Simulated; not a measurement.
Reactions of `O[SiH2]BO[SiH3]`.

Gas-phase electronic energies from the program, PBE0-D4/def2-TZVP geometries. CBS: MP2 limit from def2 TZ/QZ plus the TZ coupled-cluster correction, frozen cores. This one scheme is used for every species. DFT in def2-TZVPP. def2 core potentials past Kr. For Ge, Sn outer-core shells are correlated without core-valence functions, which leaves a few kJ/mol of doubt a bond. Scalar relativity is left out up to krypton. Each species was taken in one conformer, which may not be the lowest.

```json
{"reaction": "`O[SiH2]BO[SiH3]` → `[SiH3]OBO[SiH3]`", "PBE-D4 (kJ/mol)": "-162", "ωB97X-V (kJ/mol)": "-175", "r2SCAN-D4 (kJ/mol)": "-177", "ωB97M-V (kJ/mol)": "-180", "CCSD(T)/CBS(def2) (kJ/mol)": "-176"}
{"reaction": "`O[SiH2]BO[SiH3]` + `[ZnH2]` → `O[SiH2][BH][ZnH]` + silanol", "PBE-D4 (kJ/mol)": "134", "ωB97X-V (kJ/mol)": "141", "r2SCAN-D4 (kJ/mol)": "140", "ωB97M-V (kJ/mol)": "141", "CCSD(T)/CBS(def2) (kJ/mol)": "135"}
{"reaction": "`O[SiH2]BO[SiH3]` + CH₄ → `CB[SiH2]O` + silanol", "PBE-D4 (kJ/mol)": "130", "ωB97X-V (kJ/mol)": "133", "r2SCAN-D4 (kJ/mol)": "133", "ωB97M-V (kJ/mol)": "134", "CCSD(T)/CBS(def2) (kJ/mol)": "134"}
{"reaction": "`O[SiH2]BO[SiH3]` + `[F][GeH2][Cl]` → `B[SiH2]O` + `[F][GeH]([Cl])[O][SiH3]`", "PBE-D4 (kJ/mol)": "87", "ωB97X-V (kJ/mol)": "76", "r2SCAN-D4 (kJ/mol)": "79", "ωB97M-V (kJ/mol)": "80", "CCSD(T)/CBS(def2) (kJ/mol)": "75"}
{"reaction": "`O[SiH2]BO[SiH3]` + `[CH3][SnH2][CH]=O` → `[CH3][SnH2][SiH2]O` + `O=CBO[SiH3]`", "PBE-D4 (kJ/mol)": "-70", "ωB97X-V (kJ/mol)": "-73", "r2SCAN-D4 (kJ/mol)": "-73", "ωB97M-V (kJ/mol)": "-78", "CCSD(T)/CBS(def2) (kJ/mol)": "-76"}
{"reaction": "`O[SiH2]BO[SiH3]` + `C[SiH2]N` → `C[SiH2]N[SiH2]O` + `BO[SiH3]`", "PBE-D4 (kJ/mol)": "-94", "ωB97X-V (kJ/mol)": "-108", "r2SCAN-D4 (kJ/mol)": "-108", "ωB97M-V (kJ/mol)": "-114", "CCSD(T)/CBS(def2) (kJ/mol)": "-112"}
{"reaction": "`O[SiH2]BO[SiH3]` + GeH₄ → `O[SiH2][BH][GeH3]` + silanol", "PBE-D4 (kJ/mol)": "128", "ωB97X-V (kJ/mol)": "137", "r2SCAN-D4 (kJ/mol)": "133", "ωB97M-V (kJ/mol)": "139", "CCSD(T)/CBS(def2) (kJ/mol)": "131"}
{"reaction": "`O[SiH2]BO[SiH3]` + `[AlH2][CH2][GeH3]` → `[AlH2][BH]O[SiH3]` + `O[SiH2][CH2][GeH3]`", "PBE-D4 (kJ/mol)": "12", "ωB97X-V (kJ/mol)": "10", "r2SCAN-D4 (kJ/mol)": "14", "ωB97M-V (kJ/mol)": "10", "CCSD(T)/CBS(def2) (kJ/mol)": "10"}
{"reaction": "`O[SiH2]BO[SiH3]` + `CB(N)Cl` → `CB[SiH2]O` + `NB(Cl)O[SiH3]`", "PBE-D4 (kJ/mol)": "25", "ωB97X-V (kJ/mol)": "24", "r2SCAN-D4 (kJ/mol)": "20", "ωB97M-V (kJ/mol)": "24", "CCSD(T)/CBS(def2) (kJ/mol)": "25"}
{"reaction": "`O[SiH2]BO[SiH3]` + `O=[C](O)[GeH3]` → `O[SiH2][BH][GeH3]` + `O=C(O)O[SiH3]`", "PBE-D4 (kJ/mol)": "109", "ωB97X-V (kJ/mol)": "109", "r2SCAN-D4 (kJ/mol)": "106", "ωB97M-V (kJ/mol)": "114", "CCSD(T)/CBS(def2) (kJ/mol)": "115"}
```

Largest T1 diagnostic: 0.016, for `[ZnH2]`.

Wall-clock times of runs on species here (3 to 14 atoms): PBE-D4/def2-TZVPP single point (25 runs), 0.3 to 4.9 s each on 2 to 4 threads, plus one NVIDIA H100 GPU for one of the runs; wB97X-V/def2-TZVPP single point (25 runs), 0.75 to 16 s each on 2 to 4 threads, plus one NVIDIA H100 GPU for one of the runs; wB97M-V/def2-TZVPP single point (25 runs), 0.9 to 25 s each on 2 to 4 threads, plus one NVIDIA H100 GPU for one of the runs; CCSD(T)/def2-TZVPP single point (23 runs), 0.55 s to 6.7 min each on 2 to 4 threads, plus one NVIDIA H100 GPU for 2 of the runs. They ran on various AMD EPYC, Arm Neoverse and Intel Xeon processors (where recorded). Some hosts and some GPUs were shared, and the program was a development build.
